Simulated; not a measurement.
The gradient vanishes at this geometry of Mo3S2 (point group Cs).

```xyz
5

Mo    -0.5328     0.0000    -2.0297
Mo     1.3332     0.0000    -0.9658
S     -2.0758     0.0000    -0.3048
S      1.2899     0.0000     2.5045
Mo    -0.0143     0.0000     0.7958
```
Charge 0, spin multiplicity 1.

Q: Is this stationary point a minimum or a saddle point for B3LYP (VWN5)-D3(BJ)/def2-TZVP with def2 ECPs, restricted as run? Give the evidence from the Hessian.

A: First-order saddle, 67i cm⁻¹. Vibrational wavenumbers (cm⁻¹): 67i, 70, 75, 188, 257, 300 (the lowest ones). The lowest imaginary mode moves mainly S3, S4, Mo5. Stepping along it and relaxing lowers the energy by 5.02 kcal/mol: the network is kept, and the end is three-dimensional, 6 bonds (1 Mo with 2 neighbours, 1 Mo with 3 neighbours, 1 Mo with 4 neighbours, 1 S with 1 neighbour, 1 S with 2 neighbours) (that point against this one: Mo–Mo 2.09/2.30/2.66 against 2.15/2.22/2.87 Å; Mo–S 2.15/2.27/2.42 against 2.15/2.31/2.34 Å; sorted bond angles differing by up to 21°; S–Mo–Mo–S torsions 123° against 180°), and the point group is then C1 (minimum). The finite-difference Hessian keeps the D3 coordination weights fixed. Another start of this set ends 9.35 kcal/mol lower than the final point (three-dimensional, 8 bonds (1 Mo with 3 neighbours, 2 Mo with 4 neighbours, 1 S with 2 neighbours, 1 S with 3 neighbours); Cs). Spin–orbit coupling is left out, which matters for heavy atoms. The multiplicity was held at 1; other spin states were not compared, and one may lie lower.
